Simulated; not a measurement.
# Nudged elastic band run: BClH₄O₂

input.yaml

```yaml
crystal:
  periodic: [false, false, false]
  atoms:
    - { symbol: B, position_ang: [-0.204107, -0.615915, -0.044922] }
    - { symbol: O, position_ang: [-0.08723, -0.824201, 1.278217] }
    - { symbol: H, position_ang: [-0.890864, -0.775257, 1.771859] }
    - { symbol: O, position_ang: [0.861651, -0.655642, -0.849704] }
    - { symbol: H, position_ang: [1.670662, -0.837573, -0.39448] }
    - { symbol: Cl, position_ang: [-1.80106, -0.278756, -0.768106] }
    - { symbol: H, position_ang: [0.28227, 2.836871, 0.771229] }
    - { symbol: H, position_ang: [0.511578, 2.479373, 1.386605] }
basis:
  gaussian: { orbitals: def2-SVP }
hamiltonian:
  xc: hf
neb:
  order_check: false
  images: 7
  f_tol: 0.2
  max_iterations: 60
  final_atoms:
    - { symbol: B, position_ang: [0.06654534, 0.44117988, -0.64723381] }
    - { symbol: O, position_ang: [-0.00401265, 0.13362221, 2.06988639] }
    - { symbol: H, position_ang: [-0.92236187, -0.02717807, 2.22979008] }
    - { symbol: O, position_ang: [1.23993463, -0.14937346, -0.85290793] }
    - { symbol: H, position_ang: [1.21067167, -1.08941362, -0.948314] }
    - { symbol: Cl, position_ang: [-1.46050228, -0.49619007, -0.78730816] }
    - { symbol: H, position_ang: [-0.00301595, 1.61814828, -0.49495088] }
    - { symbol: H, position_ang: [0.2156411, 0.89810484, 2.5817363] }
  initial_path:
    images:
      - { positions_ang: [[-0.204107, -0.615915, -0.044922], [-0.08723, -0.824201, 1.278217], [-0.890864, -0.775257, 1.771859], [0.861651, -0.655642, -0.849704], [1.670662, -0.837573, -0.39448], [-1.80106, -0.278756, -0.768106], [0.28227, 2.836871, 0.771229], [0.511578, 2.479373, 1.386605]] }
      - { positions_ang: [[-0.15531408, -0.46420841, -0.03243046], [-0.05955826, -0.60969278, 1.39971838], [-0.88877576, -0.63883092, 1.86004122], [0.94596796, -0.50155596, -0.81772517], [1.62451664, -0.87763823, -0.51052555], [-1.75991872, -0.21271638, -0.79990126], [0.23193251, 2.48104221, 0.68809657], [0.40404971, 2.15250046, 1.36342427]] }
      - { positions_ang: [[-0.10652117, -0.31250182, -0.01993893], [-0.03188652, -0.39518456, 1.52121976], [-0.88668752, -0.50240484, 1.94822345], [1.03028491, -0.34746991, -0.78574634], [1.57837128, -0.91770346, -0.62657111], [-1.71877743, -0.14667676, -0.83169653], [0.18159503, 2.12521341, 0.60496415], [0.29652142, 1.82562793, 1.34024354]] }
      - { positions_ang: [[-0.05772825, -0.16079522, -0.00744739], [-0.00421479, -0.18067635, 1.64272114], [-0.88459928, -0.36597876, 2.03640567], [1.11460187, -0.19338387, -0.7537675], [1.53222592, -0.95776868, -0.74261666], [-1.67763615, -0.08063713, -0.86349179], [0.13125754, 1.76938462, 0.52183172], [0.18899314, 1.49875539, 1.31706281]] }
      - { positions_ang: [[-0.00893534, -0.00908863, 0.00504414], [0.02345695, 0.03383187, 1.76422252], [-0.88251104, -0.22955268, 2.1245879], [1.19891882, -0.03929782, -0.72178867], [1.48608056, -0.99783391, -0.85866221], [-1.63649487, -0.01459751, -0.89528705], [0.08092006, 1.41355583, 0.43869929], [0.08146485, 1.17188286, 1.29388208]] }
      - { positions_ang: [[0.00993483, 0.1034785, -0.15802534], [0.01658955, 0.05877946, 1.84063849], [-0.89247374, -0.17895903, 2.15088844], [1.20917278, -0.06681673, -0.75456848], [1.41722834, -1.02072884, -0.88107516], [-1.59249672, -0.13499565, -0.86829233], [0.05993605, 1.46470394, 0.20528675], [0.11500891, 1.10343835, 1.61584564]] }
      - { positions_ang: [[0.028805, 0.21604562, -0.32109483], [0.00972215, 0.08372704, 1.91705445], [-0.90243645, -0.12836537, 2.17718899], [1.21942673, -0.09433564, -0.7873483], [1.34837612, -1.04362376, -0.90348811], [-1.54849857, -0.25539379, -0.84129761], [0.03895205, 1.51585205, -0.02812579], [0.14855297, 1.03499385, 1.93780919]] }
      - { positions_ang: [[0.04767517, 0.32861275, -0.48416432], [0.00285475, 0.10867463, 1.99347042], [-0.91239916, -0.07777172, 2.20348954], [1.22968068, -0.12185455, -0.82012811], [1.2795239, -1.06651869, -0.92590106], [-1.50450042, -0.37579193, -0.81430288], [0.01796805, 1.56700017, -0.26153833], [0.18209703, 0.96654935, 2.25977275]] }
      - { positions_ang: [[0.06654534, 0.44117988, -0.64723381], [-0.00401265, 0.13362221, 2.06988639], [-0.92236187, -0.02717807, 2.22979008], [1.23993463, -0.14937346, -0.85290793], [1.21067167, -1.08941362, -0.948314], [-1.46050228, -0.49619007, -0.78730816], [-0.00301595, 1.61814828, -0.49495088], [0.2156411, 0.89810484, 2.5817363]] }
```

Launched with:

```bash
$ dft run input.yaml --threads 1 --pin off --max-ram 2048MiB --backend cpu --events-out ev --progress --plain --runs-dir out
```

Output, in part (warnings, iteration lines, the closing report on the highest movable image, with atoms numbered from 0):

```
NEB end point (image 0): max|allowed force component| = 2.968e-2 eV/Å (the criterion of neb.relax_end_points is 4.000e-2)
NEB end point (image 8): max|allowed force component| = 2.194e-2 eV/Å (the criterion of neb.relax_end_points is 4.000e-2)
NEB iter   1: max|band force component| = 1.126e1 eV/Å  barrier→ = 4.8278 eV  barrier← = 3.8638 eV  Δτ_max = 0.2000 Å  (319 SCF iters)
NEB iter   2: max|band force component| = 2.950e0 eV/Å  barrier→ = 3.3038 eV  barrier← = 2.3399 eV  Δτ_max = 0.2000 Å  (221 SCF iters)
NEB iter   3: max|band force component| = 3.345e0 eV/Å  barrier→ = 3.0992 eV  barrier← = 2.1352 eV  Δτ_max = 0.0995 Å  (227 SCF iters)
NEB iter   4: max|band force component| = 2.058e0 eV/Å  barrier→ = 2.5392 eV  barrier← = 1.5752 eV  Δτ_max = 0.1002 Å  (226 SCF iters)
NEB iter   5: max|band force component| = 6.730e-1 eV/Å  barrier→ = 2.3389 eV  barrier← = 1.3749 eV  Δτ_max = 0.1026 Å  (230 SCF iters)
NEB iter   6: max|band force component| = 5.330e-1 eV/Å  barrier→ = 2.3606 eV  barrier← = 1.3966 eV  Δτ_max = 0.0677 Å  (229 SCF iters)
NEB iter   7: max|band force component| = 1.883e0 eV/Å  barrier→ = 2.2919 eV  barrier← = 1.3279 eV  CI = image 5  Δτ_max = 0.1979 Å  (233 SCF iters)
NEB iter   8: max|band force component| = 8.818e0 eV/Å  barrier→ = 3.9322 eV  barrier← = 2.9682 eV  CI = image 5  Δτ_max = 0.1000 Å  (234 SCF iters)
NEB iter   9: max|band force component| = 6.268e0 eV/Å  barrier→ = 3.6204 eV  barrier← = 2.6564 eV  CI = image 5  Δτ_max = 0.1433 Å  (231 SCF iters)
NEB iter  10: max|band force component| = 9.427e-1 eV/Å  barrier→ = 2.9670 eV  barrier← = 2.0030 eV  CI = image 5  Δτ_max = 0.0640 Å  (231 SCF iters)
NEB iter  11: max|band force component| = 5.172e-1 eV/Å  barrier→ = 2.9588 eV  barrier← = 1.9949 eV  CI = image 5  Δτ_max = 0.0248 Å  (234 SCF iters)
NEB iter  12: max|band force component| = 3.896e-1 eV/Å  barrier→ = 2.9425 eV  barrier← = 1.9785 eV  CI = image 5  Δτ_max = 0.0505 Å  (235 SCF iters)
NEB iter  13: max|band force component| = 1.531e-1 eV/Å  barrier→ = 2.9344 eV  barrier← = 1.9704 eV  CI = image 5  Δτ_max = 0.0000 Å  (608 SCF iters)
Total energy: -17305.93361250 eV, -635.9813298762 hartree
Atom 0 at     0.030794     0.245411     0.066306 Å, force    -0.008903     0.004850     0.027594 eV/Å
Atom 1 at     0.053115    -0.064585     1.566601 Å, force    -0.024743    -0.056098     0.143237 eV/Å
Atom 2 at    -0.792120    -0.320353     1.914738 Å, force     0.021345    -0.004263    -0.042989 eV/Å
Atom 3 at     1.167776    -0.091976    -0.601615 Å, force     0.073844    -0.003117    -0.018590 eV/Å
Atom 4 at     1.335765    -1.021416    -0.651620 Å, force    -0.057010     0.031498    -0.033234 eV/Å
Atom 5 at    -1.616264    -0.132758    -0.637010 Å, force    -0.020741    -0.016489    -0.028899 eV/Å
Atom 6 at     0.084055     1.599669     0.298033 Å, force     0.008341    -0.054005    -0.003160 eV/Å
Atom 7 at     0.079779     1.114908     1.195265 Å, force     0.007867     0.097623    -0.043959 eV/Å
Dipole moment:    -0.045387    -0.109482     0.493774 e Å
```

It converged. The threshold of 0.2 eV/Å is loose, so the images may lie well off the minimum-energy path. Neighbouring images differ by up to 1.6 eV, so the band resolves the path poorly. The order of the stationary point at the top wasn't checked. The orbitals stay closed-shell, which can raise the energy where a bond breaks towards radicals; this wasn't checked here.

Final band (atoms are numbered from 1 in the order of the input):

```csv
image,path coordinate (Å),energy (eV),B1–O2 (Å),H7–H8 (Å),B1–H7 (Å)
0,0.00,0.00,1.34,0.75,3.58
1,0.56,0.01,1.34,0.75,3.11
2,1.13,0.10,1.35,0.74,2.65
3,1.69,0.52,1.35,0.74,2.26
4,2.25,1.37,1.37,0.76,1.80
5,2.82,2.93,1.53,1.02,1.37
6,3.51,1.42,1.83,1.79,1.21
7,4.21,1.03,2.35,2.45,1.19
8,4.90,0.96,2.74,3.17,1.19
```

Time of the run: 2.6 min on 1 thread of Arm Neoverse N1, on a shared host, peak memory 0.15 GiB.
